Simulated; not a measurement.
One change: `COC1OC1=O` becomes `O=C1OC1[SiH3]`.

PBE0-D4/def2-TZVP geometries, multiplicity 1. Each molecule was computed in one conformer, which needn't be the lowest.

| property | `COC1OC1=O` |
| --- | --- |
| HOMO energy (ωB97M-V/def2-TZVPP) / eV | -10.41 |
| HOMO energy (PBE/def2-TZVPP) / eV | -6.48 |
| LUMO energy (ωB97M-V/def2-TZVPP) / eV | 2.11 |
| LUMO energy (PBE0/def2-TZVPP) / eV | -0.16 |
| LUMO energy (PBE/def2-TZVPP) / eV | -1.28 |
| size of the dipole moment (ωB97M-V/def2-TZVPP) / D | 4.78 |

Q: Give the same properties after the change, and the shifts. (Best estimate.)

A: Computed: 
| property | `O=C1OC1[SiH3]` | shift |
| --- | --- | --- |
| HOMO energy (ωB97M-V/def2-TZVPP) / eV | -10.54 | -0.13 |
| HOMO energy (PBE/def2-TZVPP) / eV | -6.68 | -0.20 |
| LUMO energy (ωB97M-V/def2-TZVPP) / eV | 1.61 | -0.50 |
| LUMO energy (PBE0/def2-TZVPP) / eV | -0.40 | -0.24 |
| LUMO energy (PBE/def2-TZVPP) / eV | -1.45 | -0.17 |
| size of the dipole moment (ωB97M-V/def2-TZVPP) / D | 3.36 | -1.42 |

With PBE0 the HOMO falls by 0.16 eV and the LUMO falls by 0.24 eV, so the gap narrows by about 0.08 eV. PBE moves the HOMO by -0.20 eV and ωB97M-V by -0.13 eV. The zero-point energy changes by -47.7 kJ/mol with -3 modes. Dipoles are sizes alone; their direction can turn.

Positive LUMOs are unbound, so they and the gaps depend on the basis.

Wall-clock times of runs on species here (9 to 10 atoms): PBE0-D4/def2-TZVPP single point (2 runs), 0.9 to 4.1 s each; B97M-V/def2-TZVPP single point (2 runs), 2.1 to 12 s each; PBE0-D4/def2-TZVP relaxation (2 runs), 12 to 41 s each; PBE0-D4/def2-TZVP vibrational analysis (2 runs), 48 s to 3 min each. They ran on 2 to 4 threads of AMD EPYC 9R45 or Arm Neoverse V1. The hosts were shared, and the program was a development build.
